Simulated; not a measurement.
A made-up structure of CH4BNSi, singlet:

B1  (0.174, 2.109, 0.157)
C2  (0.091, 0.650, 0.022)
N3  (-0.005, -0.524, -0.066)
Si4  (0.177, -2.197, -0.414)
H5  (-0.393, 2.784, -0.644)
H6  (1.240, -3.115, -0.627)
H7  (0.273, -2.822, 0.935)
H8  (-1.118, -2.559, -1.055)
(Å)

It is relaxed with PBE-D4/def2-SVP and then PBE0-D4/def2-TZVP. Atoms count as bonded within 1.22 times the sum of their covalent radii (H–H: 0.88 Å). The end point is not checked to be a true minimum.

Problem. Does its bonding change? (A judgement: the text doesn't fix the answer.)

Solution. The calculation gives: No: no bond forms or breaks.

Where it ends: The first stage lowers the energy by 1.56 eV in 27 steps. It ends as CH₄BNSi ([BH][C][N][SiH3]):
```xyz
8
angstrom
B 0.1508 1.7396 -0.2808
C -0.3110 0.4524 -0.0451
N -0.7329 -0.6805 0.1698
Si 0.0795 -2.1965 -0.2094
H 0.4576 2.8568 -0.4397
H 1.4037 -1.9871 -0.8525
H 0.2246 -2.9189 1.0765
H -0.8339 -2.9392 -1.1097
```

Labels in which every atom is bracketed show which atoms are joined, not bond orders.

For scale, one of the runs: PBE0-D4/def2-TZVP relaxation, 154 basis functions, launched by `dft run in.yaml --threads 2 --pin off --events-out ev --progress --plain --max-ram 4352MiB`. The run took about 47 s on 2 CPU threads of an Intel Xeon Platinum 8259CL (shared host).
